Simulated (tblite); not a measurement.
Parent: `[CH3:1][SiH2:2][C@@H:3]([F:4])[Cl:5]` with C1–Si2–C3–F4 -59°, C2H6ClFSi.

The geometries are computed with GFN2-xTB (gas phase). One conformer each, not checked by frequencies here.

| coordinate of the parent | value |
| --- | --- |
| C1–Si2 | 1.890 Å |
| Si2–C3 | 1.937 Å |
| C3–F4 | 1.367 Å |
| C3–Cl5 | 1.785 Å |
| C1–Si2–C3 | 106.9° |
| Si2–C3–F4 | 110.7° |
| Si2–C3–Cl5 | 109.7° |
| F4–C3–Cl5 | 108.0° |

Task: How does the shared frame change in `[CH2:1]=[C:2]([CH3:3])[CH2:4][SiH2:5][C@@H:6]([F:7])[Cl:8]` with C1–C2–C4–Si5 102°, C2–C4–Si5–C6 -52°, C4–Si5–C6–F7 171°, C5H10ClFSi? Atoms pair as C1 = C4, Si2 = Si5, C3 = C6, F4 = F7, Cl5 = Cl8 (parent first).

Result: 
| parent | relative | value in the relative | change |
| --- | --- | --- | --- |
| C1–Si2 | C4–Si5 | 1.906 Å | +0.016 |
| Si2–C3 | Si5–C6 | 1.932 Å | -0.005 |
| C3–F4 | C6–F7 | 1.366 Å | -0.001 |
| C3–Cl5 | C6–Cl8 | 1.784 Å | -0.001 |
| C1–Si2–C3 | C4–Si5–C6 | 106.0° | -0.9 |
| Si2–C3–F4 | Si5–C6–F7 | 111.2° | +0.5 |
| Si2–C3–Cl5 | Si5–C6–Cl8 | 108.8° | -0.9 |
| F4–C3–Cl5 | F7–C6–Cl8 | 108.0° | 0.0 |

Of the parent's bonds, C1–Si2 changes most (+0.016 Å). Bonds of the relative outside the shared frame: C1=C2 1.324, C2–C3 1.498, C2–C4 1.500 Å. Point group C1 → C1.

Of two timed runs behind this (GFN2-xTB geometry optimisation; inputs of 11 to 18 atoms), the shorter took 0.33 s of wall time and the longer 1.1 s, on one thread of Arm Neoverse V1 or Arm Neoverse V2. The hosts were shared with other jobs.
